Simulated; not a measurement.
Species: Hf II. Configuration: [Xe] 4f14 5d1 6s1 6d1 (not the ground configuration). Method: Dirac Kohn-Sham, PBE, spin-unpolarised, spherical densities, point nucleus; open shells are shared between the two j in proportion to 2j + 1; computed with a radial shooting solver on a logarithmic mesh with Libxc functionals.

Normalised radial functions P(r) = r R(r) (large component), r in bohr:

```
   r/bohr * 6s1/2, o 6d3/2, + 6d5/2 (the largest magnitude, 0.654, reaches the edge; | marks zero, & curves that meet)
 0.001136                             &*
 0.001576                             &*
 0.002188                             & *
 0.003038                             & *
 0.004217                             & *
 0.005854                             &  *
 0.008127                             &  *
  0.01128                             & *
  0.01566                             & *
  0.02174                             &
  0.03018                           * &
   0.0419                         *   |&
  0.05816                         *   |&
  0.08074                           * | &
   0.1121                             |  &
   0.1556                             | &   *
    0.216                             & *
   0.2998                       *  &  |
   0.4162                     *   &   |
   0.5778                           & |  *
   0.7957                             |  &         *
    1.105                             |       & *
    1.533                     *       |        &
    2.129     *                       |   o+
    2.955  *                      o+  |
    4.102            *   &            |
    5.694           &           *     |
    7.904              &             *|
    10.97                      &      *
    15.23                            &*
    21.15                             &
```

6s1/2: eigenvalue -14.300 eV, 5 radial nodes at r = 0.0227, 0.0904, 0.234, 0.541, 1.35 bohr, <r> = 3.00 bohr, 90 % of the charge inside 4.34 bohr. 6d3/2: eigenvalue -3.881 eV, 3 radial nodes at r = 0.217, 0.651, 2.56 bohr, <r> = 6.52 bohr, 90 % of the charge inside 9.42 bohr. 6d5/2: eigenvalue -3.817 eV, 3 radial nodes at r = 0.221, 0.665, 2.63 bohr, <r> = 6.61 bohr, 90 % of the charge inside 9.54 bohr.

The calculation behind this took 0.31 s (wall time) on one thread (processor not recorded).
